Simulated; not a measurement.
All-electron atom: Th77+ in [Ne] 3s2 3p1 (the NIST ground configuration). Calculated with a radial shooting solver on a logarithmic mesh with Libxc functionals: scalar-relativistic Kohn-Sham, exchange-only LDA, spin-polarised, spherical densities, point nucleus; open shells are filled with parallel spins first (spin-orbit coupling, left out, can overturn this in heavy ions).

Unscreened Slater integrals over Kohn-Sham orbitals (eV). They are taken over the spin-up orbitals.

F0(3p,3p): 171.89
F2(3p,3p): 85.350
F0(3p,3s): 171.79
G1(3p,3s): 111.40
F0(3p,2p): 227.45
F2(3p,2p): 59.686
G0(3p,2p): 24.219
G2(3p,2p): 26.884
F0(3p,2s): 222.76
G1(3p,2s): 19.257
F0(3s,3s): 172.14
F0(3s,2p): 224.38
G1(3s,2p): 24.218
F0(3s,2s): 221.58
G0(3s,2s): 19.734
F0(2p,2p): 458.77
F2(2p,2p): 215.87
F0(2p,2s): 435.22
G1(2p,2s): 252.81
F0(2s,2s): 421.23

Derived for the open shells (J is the average intra-shell exchange parameter used in DFT+U). 3p: J = F2/5 = 17.07 eV.

Timing: the run behind this took 0.11 s (wall time) on one thread (processor not recorded).
